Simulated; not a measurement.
C$_{4}$H$_{7}$FSi (`C=C[SiH](F)C=C`). Charge 0, multiplicity 1.

```xyz
13

C    -1.041   -1.678    1.220
C     0.073   -1.129    0.743
Si    0.171   -0.468   -0.982
F     1.342   -1.211   -1.790
C     0.543    1.346   -1.001
C     0.459    2.111    0.085
H    -1.117   -2.055    2.236
H    -1.934   -1.777    0.607
H     0.939   -1.059    1.400
H    -1.100   -0.778   -1.688
H     0.824    1.817   -1.943
H     0.180    1.700    1.051
H     0.659    3.179    0.060
```

Question: What are the harmonic wavenumbers in cm⁻¹ at PBE0-D4/def2-TZVP (finite differences of forces, unscaled)? (An estimate is asked.)

Answer: The calculation gave: 64, 87, 153, 200, 221, 314, 367, 526, 553, 667, 741, 824, 833, 890, 1012, 1015, 1020, 1021, 1049, 1050, 1291, 1293, 1444, 1444, 1670, 1674, 2217, 3129, 3129, 3141, 3145, 3213, 3213.

Question: Is this a minimum?

Answer: Yes, all 33 modes are real.

Question: Give the ideal-gas thermochemistry at 298.15 K and 1 bar (rigid rotor, harmonic oscillator; point group C1, symmetry number 1).

Answer: Zero-point energy 254.9 kJ/mol; H(298) − E = 278.1 kJ/mol; entropy 366.4 J/(mol·K), of which translation 166.6, rotation 115.9, vibration 84.0; G(298) − E = 168.9 kJ/mol. Modes under 100 cm⁻¹ are hindered rotations or soft bends, so the harmonic entropy is rough.

Wall-clock times of runs on this molecule (13 atoms): PBE0-D4/def2-TZVP relaxation, 40 s; PBE0-D4/def2-TZVP vibrational analysis, 3.6 min. They ran on 4 threads of Arm Neoverse V2. The hosts were shared, so the times are rough. The program was a development build.
